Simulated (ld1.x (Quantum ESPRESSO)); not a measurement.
# Pseudopotential generation for K: TM, LDA (PZ), fully relativistic.

Input for ld1.x (Quantum ESPRESSO) 7.5:

```
&input
   title='K', zed=19., rel=2, dft='PZ', iswitch=3,
   config='[Ar] 3d-2 4s1 4p0 4f-2', rel_dist='average',
   nld=7, rlderiv=3.60, eminld=-2.0, emaxld=5.0, deld=0.02
 /
 &inputp
   pseudotype=2, tm=.true., lloc=0,
   nlcc=.true., rcore=2.90,
   file_pseudopw='K.UPF', file_wfcaegen='ae.wfc', file_wfcncgen='nc.wfc', file_beta='beta', file_chi='chi'
 /
4
4P  2  1   0.00   0.00  3.30  3.30  0.0
3D  3  2  -2.00  -0.20  3.25  3.25  0.0
4F  4  3  -2.00   0.05  3.10  3.10  0.0
4S  1  0   1.00   0.00  3.20  3.20  0.0
 &test
   configts(1)='4s1 4p0'
 /
```

Command:

```bash
ld1.x < K.in > K.out
```

The program printed (shortened: banner, matrices, multipoles, cross overlaps and the repeated all-electron block are left out):

```
Program LD1 v.7.5
     --------------------------- All-electron run ----------------------------

     K
     dirac relativistic calculation

     atomic number is 19.00
     dft =PZ   lsd =0 sic =0 latt =0  beta=0.20 tr2=1.0E-14
     Exchange-correlation= PZ
                           (   1   1   0   0   0   0   0)
     mesh =1165 r(mesh) = 100.03909 a.u. xmin = -7.00 dx = 0.01250
     1 Ry =  13.60569312 eV, c = 137.03599908

     n l j   nl                  e(Ry)          e(Ha)          e(eV)
     Spin orbit split results
     1 0 0.5 1S 1( 2.00)      -258.0610      -129.0305     -3511.0982
     2 0 0.5 2S 1( 2.00)       -25.8864       -12.9432      -352.2027
     2 1 0.5 2P 1( 2.00)       -20.7189       -10.3594      -281.8949
     2 1 1.5 2P 1( 4.00)       -20.5069       -10.2534      -279.0105
     3 0 0.5 3S 1( 2.00)        -2.5851        -1.2926       -35.1722
     3 1 0.5 3P 1( 2.00)        -1.3975        -0.6987       -19.0135
     3 1 1.5 3P 1( 4.00)        -1.3775        -0.6888       -18.7423
     4 0 0.5 4S 1( 1.00)        -0.1786        -0.0893        -2.4302
     4 1 0.5 4P 1( 0.00)        -0.0620        -0.0310        -0.8441
     4 1 1.5 4P 1( 0.00)        -0.0614        -0.0307        -0.8356
     Averaged results
     1 0     1S 1( 2.00)      -258.0610      -129.0305     -3511.0982
     2 0     2S 1( 2.00)       -25.8864       -12.9432      -352.2027
     2 1     2P 1( 6.00)       -20.5776       -10.2888      -279.9720
     3 0     3S 1( 2.00)        -2.5851        -1.2926       -35.1722
     3 1     3P 1( 6.00)        -1.3842        -0.6921       -18.8327
     4 0     4S 1( 1.00)        -0.1786        -0.0893        -2.4302
     4 1     4P 1( 0.00)        -0.0616        -0.0308        -0.8384

     final scf error:  3.9E-15 reached in  26 iterations

     Etot =   -1201.119020 Ry,    -600.559510 Ha,  -16342.056786 eV

     Ekin =    1208.633491 Ry,     604.316745 Ha,   16444.296371 eV
     Encl =   -2862.787955 Ry,   -1431.393977 Ha,  -38950.214387 eV
     Eh   =     516.616471 Ry,     258.308236 Ha,    7028.925171 eV
     Exc  =     -63.581027 Ry,     -31.790513 Ha,    -865.063941 eV

     normalization and overlap integrals

     s(1S/1S) =  1.000000  <r> =   0.0812  <r2> =    0.0089  r(max) =   0.0533
     s(2S/2S) =  1.000000  <r> =   0.3889  <r2> =    0.1794  r(max) =   0.3184
     s(2P/2P) =  1.000000  <r> =   0.3495  <r2> =    0.1517  r(max) =   0.2607
     s(2P/2P) =  1.000000  <r> =   0.3520  <r2> =    0.1537  r(max) =   0.2640
     s(3S/3S) =  1.000000  <r> =   1.2706  <r2> =    1.8736  r(max) =   1.0704
     s(3P/3P) =  1.000000  <r> =   1.4319  <r2> =    2.4454  r(max) =   1.1538
     s(3P/3P) =  1.000000  <r> =   1.4411  <r2> =    2.4772  r(max) =   1.1538
     s(4S/4S) =  1.000000  <r> =   4.8990  <r2> =   27.7699  r(max) =   4.0272
     s(4P/4P) =  1.000000  <r> =   6.9213  <r2> =   55.7543  r(max) =   5.7148
     s(4P/4P) =  1.000000  <r> =   6.9512  <r2> =   56.2252  r(max) =   5.7148

     ------------------------ End of All-electron run ------------------------

     --------------------- Generating NC pseudopotential ---------------------

      Generating local pot.: lloc=0, matching radius rcloc =   3.2000

      Computing core charge for nlcc:

       r > 2.91 : true rho core
       r < 2.91 : rho core = a sin(br)/r    a=   0.34  b=   0.95

      Integrated core pseudo-charge :   1.26

     Fully relativistic calculation: |psi|^2

     Wfc 4P LC norm =  0.99999475 SC norm =  0.00000490 missing  0.00000035

     Wfc 4P LC norm =  0.99999479 SC norm =  0.00000368 missing  0.00000153

      Wfc   4P  rcut= 3.339  Using Troullier-Martins method

      Wfc   4P  rcut= 3.339  Using Troullier-Martins method

      Wfc   3D  rcut= 3.256  Using Troullier-Martins method

      Wfc   3D  rcut= 3.256  Using Troullier-Martins method

      Wfc   4F  rcut= 3.097  Using Troullier-Martins method

      Wfc   4F  rcut= 3.097  Using Troullier-Martins method

     ------------------- End of pseudopotential generation -------------------

     Computing logarithmic derivative in   3.62129
     Computing logarithmic derivative in   3.62129
     Computing the partial wave expansion
       no projector for channel:   0
     R is outside the sphere for l=    1 j= 0.50
     R is outside the sphere for l=    1 j= 1.50
     R is outside the sphere for l=    2 j= 1.50
     R is outside the sphere for l=    2 j= 2.50
     R is outside the sphere for l=    3 j= 2.50
     R is outside the sphere for l=    3 j= 3.50

     ---------------------- Testing the pseudopotential ----------------------

     K
     dirac relativistic calculation

     atomic number is 19.00   valence charge is  1.00
     dft =PZ   lsd =0 sic =0 latt =0  beta=0.20 tr2=1.0E-14
     mesh =1165 r(mesh) = 100.03909 xmin = -7.00 dx = 0.01250

     n l  j  nl             e AE (Ry)       e PS (Ry)    De AE-PS (Ry)
     1 0 0.5 4S   1( 1.00)       -0.17862       -0.17862       -0.00000
     2 1 0.5 4P   1( 0.00)       -0.06204       -0.06204       -0.00000
     2 1 1.5 4P   1( 0.00)       -0.06142       -0.06142       -0.00000

     eps = 7.7E-15  iter =  7

     Etot =   -1201.119020 Ry,    -600.559510 Ha,  -16342.056786 eV
     Etotps =    -0.820920 Ry,      -0.410460 Ha,     -11.169188 eV

     Ekin =       0.102891 Ry,       0.051445 Ha,       1.399897 eV
     Encl =      -0.386844 Ry,      -0.193422 Ha,      -5.263287 eV
     Ehrt =       0.184178 Ry,       0.092089 Ha,       2.505867 eV
     Ecxc =      -0.721144 Ry,      -0.360572 Ha,      -9.811665 eV
     (Ecc =      -0.495788 Ry,      -0.247894 Ha,      -6.745535 eV)

     ---------------------- End of pseudopotential test ----------------------
```

Note: ghost states, extra bound levels that the all-electron valence spectrum of the same l lacks: p1/2 at -955.4 eV, p3/2 at -623.6 eV. A true bound ghost makes a file unfit for plane-wave use.

Generation and configuration tests took about 0.87 s on one core of a shared server CPU.

Transferability test of the new file with ld1.x, input:

```
&input
   title='K', zed=19., rel=2, dft='PZ', iswitch=2,
   config='[Ar] 3d-2 4s1 4p0 4f-2', rel_dist='average'
 /
 &test
   file_pseudo='K.UPF', nconf=3,
   configts(1)='4s1 4p0',
   configts(2)='4s0.5 4p0',
   configts(3)='4s0 4p1'
 /
```

```bash
ld1.x < K.test.in > K.test.out
```

Pseudopotential blocks of its output, shortened (energy terms left out):

```
     ---------------------- Testing the pseudopotential ----------------------

     n l  j  nl             e AE (Ry)       e PS (Ry)    De AE-PS (Ry)
     1 0 0.5 4S   1( 1.00)       -0.17862       -0.17862       -0.00000
     2 1 0.5 4P   1( 0.00)       -0.06204       -0.06204       -0.00000
     2 1 1.5 4P   1( 0.00)       -0.06142       -0.06142       -0.00000

     eps = 7.6E-15  iter =  7

     Etot =   -1201.119020 Ry,    -600.559510 Ha,  -16342.056786 eV
     Etotps =    -0.820920 Ry,      -0.410460 Ha,     -11.169188 eV

     ---------------------- End of pseudopotential test ----------------------

          ---------------------- Testing the pseudopotential ----------------------

     n l  j  nl             e AE (Ry)       e PS (Ry)    De AE-PS (Ry)
     1 0 0.5 4S   1( 0.50)       -0.32556       -0.32618        0.00062
     2 1 0.5 4P   1( 0.00)       -0.18181       -0.18206        0.00026
     2 1 1.5 4P   1( 0.00)       -0.18081       -0.18107        0.00026

     eps = 2.1E-15  iter =  6

     Etot =   -1200.993354 Ry,    -600.496677 Ha,  -16340.347022 eV
     Etotps =    -0.695149 Ry,      -0.347575 Ha,      -9.457986 eV
     dEtot_ae =       0.125665 Ry
     dEtot_ps =       0.125771 Ry,   Delta E=      -0.000106 Ry

     ---------------------- End of pseudopotential test ----------------------

          ---------------------- Testing the pseudopotential ----------------------

     n l  j  nl             e AE (Ry)       e PS (Ry)    De AE-PS (Ry)
     1 0 0.5 4S   1( 0.00)       -0.22727       -0.22800        0.00072
     2 1 0.5 4P   1( 0.33)       -0.10412       -0.10420        0.00008
     2 1 1.5 4P   1( 0.67)       -0.10344       -0.10352        0.00008

     eps = 5.3E-15  iter =  7

     Etot =   -1200.999188 Ry,    -600.499594 Ha,  -16340.426399 eV
     Etotps =    -0.700809 Ry,      -0.350405 Ha,      -9.534997 eV
     dEtot_ae =       0.119831 Ry
     dEtot_ps =       0.120111 Ry,   Delta E=      -0.000280 Ry

     ---------------------- End of pseudopotential test ----------------------
```
